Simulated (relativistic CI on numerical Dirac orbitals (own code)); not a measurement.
**Forbidden lines of Rf VI**

These numbers are calculated, not measured: Dirac-Coulomb-Breit CI, orbitals from a KLI potential per configuration, QED by a radiative potential, valence Slater integrals scaled by 0.85, P86 correlation energy added to each configuration (own radial code, finite nucleus).

Configurations in the expansion (outside the closed core [Xe] 4f14 5d10 6s2): 5f¹³6p⁶, 5f¹⁴6p⁵, 5f¹³6p⁵6d, 5f¹²6p⁶6d, 5f¹²6p⁶7s, 5f¹²6p⁶5g, 5f¹³6p⁵6f, 5f¹²6p⁶7p, 5f¹³6p⁵7s, 5f¹²6p⁶7d, 5f¹²6p⁶8s, 5f¹²6p⁶6f. Double excitations out of closed p, d and f shells are left out; levels of such configurations are missing from the list, as are those of other unlisted configurations, and high levels can miss mixing partners.

```csv
λ vac (Å),Lower,Upper,Type,A (s⁻¹),log gf
1097.5,5f¹³6p⁶ ²F°7/2 [1],5f¹⁴6p⁵ ²P°3/2 [3],E2,5.27e+02,-6.42
2409.2,5f¹²6p⁶6d ²K15/2 [5],5f¹²6p⁶6d ²L15/2 [54],M1,8.50e+01,-5.93
3602.5,5f¹²6p⁶6d ⁴G11/2 [7],5f¹²6p⁶6d ²H11/2 [36],M1,3.97e+01,-6.03
3889.7,5f¹²6p⁶6d ⁴H13/2 [17],5f¹²6p⁶6d ²H11/2 [55],M1,4.05e+01,-5.96
3967.6,5f¹²6p⁶6d ²H11/2 [18],5f¹²6p⁶6d ²H11/2 [55],M1,3.46e+01,-6.01
4013.5,5f¹²6p⁶6d ⁴I15/2 [19],5f¹²6p⁶6d ⁴H13/2 [56],M1,5.83e+01,-5.71
4210.7,5f¹²6p⁶6d ⁴K17/2 [12],5f¹²6p⁶6d ⁴K15/2 [43],M1,3.00e+02,-4.89
4235.3,5f¹²6p⁶6d ⁴H13/2 [17],5f¹²6p⁶6d ⁴I13/2 [52],M1,3.86e+01,-5.84
4237.0,5f¹²6p⁶6d ⁴I13/2 [9],5f¹²6p⁶6d ²H11/2 [36],M1,5.71e+01,-5.73
4285.4,5f¹²6p⁶6d ²K15/2 [5],5f¹²6p⁶6d ⁴H13/2 [27],M1,9.35e+00,-6.44
4307.8,5f¹²6p⁶6d ⁴G11/2 [21],5f¹²6p⁶6d ²H11/2 [55],M1,9.31e+01,-5.51
4309.6,5f¹³6p⁶ ²F°7/2 [1],5f¹³6p⁶ ²F°5/2 [2],M1,1.92e+02,-5.49
4326.9,5f¹²6p⁶6d ²G9/2 [16],5f¹²6p⁶6d ⁴H11/2 [51],M1,2.21e+01,-6.13
4388.1,5f¹²6p⁶6d ⁴I15/2 [19],5f¹²6p⁶6d ⁴I13/2 [52],M1,2.15e+02,-5.06
4389.6,5f¹²6p⁶6d ⁴H13/2 [17],5f¹²6p⁶6d ⁴H11/2 [51],M1,1.98e+02,-5.16
4455.1,5f¹²6p⁶6d ⁴F9/2 [4],5f¹²6p⁶6d ²H11/2 [18],M1,9.19e+00,-6.48
4488.2,5f¹²6p⁶6d ²K15/2 [5],5f¹²6p⁶6d ⁴K13/2 [26],M1,2.32e+02,-5.01
4488.9,5f¹²6p⁶6d ²H11/2 [18],5f¹²6p⁶6d ⁴H11/2 [51],M1,3.83e+01,-5.86
4502.4,5f¹²6p⁶6d ²I11/2 [11],5f¹²6p⁶6d ²H11/2 [36],M1,4.64e+01,-5.77
4563.9,5f¹²6p⁶6d ⁴I13/2 [9],5f¹²6p⁶6d ⁴I11/2 [34],M1,1.77e+02,-5.18
4873.3,5f¹²6p⁶6d ²I11/2 [11],5f¹²6p⁶6d ⁴I11/2 [34],M1,1.94e+01,-6.08
5267.2,5f¹²6p⁶6d ⁴H13/2 [17],5f¹²6p⁶6d ⁴K15/2 [43],M1,1.48e+01,-6.01
5928.5,5f¹²6p⁶6d ²K15/2 [5],5f¹²6p⁶6d ⁴I15/2 [19],M1,1.19e+01,-6.00
5937.8,5f¹²6p⁶6d ²I11/2 [11],5f¹²6p⁶6d ⁴H13/2 [27],M1,2.62e+01,-5.71
6232.2,5f¹²6p⁶6d ²K15/2 [5],5f¹²6p⁶6d ⁴H13/2 [17],M1,1.61e+01,-5.88
6408.6,5f¹²6p⁶6d ⁴G11/2 [7],5f¹²6p⁶6d ²H11/2 [18],M1,1.31e+01,-6.01
6622.7,5f¹²6p⁶6d ⁴G11/2 [7],5f¹²6p⁶6d ⁴H13/2 [17],M1,1.36e+01,-5.90
8301.1,5f¹²6p⁶6d ²I11/2 [11],5f¹²6p⁶6d ⁴G11/2 [21],M1,1.60e+01,-5.70
8499.9,5f¹²6p⁶6d ⁴I13/2 [9],5f¹²6p⁶6d ⁴I15/2 [19],M1,1.33e+01,-5.64
8863.4,5f¹²6p⁶6d ²K15/2 [5],5f¹²6p⁶6d ⁴K17/2 [12],M1,1.78e+01,-5.42
```

Terms are leading LS components. Brackets give the number of a level in order of energy, since labels repeat. The list gives strong lines, with weight on those to low levels, among the lowest 200 of 912 levels, so that lines to higher ones, which can be the strongest, are missing. Levels whose partners in the same complex of configurations lie outside the list can be far off, and so can their lines. Rates are taken at the computed energies, electric ones in the length gauge.

At this charge configurations can still be misplaced by up to about 7 % of their energy. Levels and lines within the n = 5 or 6 shells can be off by up to 10 % or somewhat more, and those that change n by about 2 %, since core polarisation is missing. Levels that differ in their count of f electrons can be misplaced by several ten thousand cm⁻¹, since the correlation energy of f electrons is missing or only estimated; rates across such gaps can be off by orders of magnitude.

LS names give the leading component of a level, which can be under half, so a name can repeat, a term be missing and a line seem to break the LS rules.

Timing: the calculation behind this took 1.6 s of wall time on one thread of Arm Neoverse V2. The host was shared with other jobs.
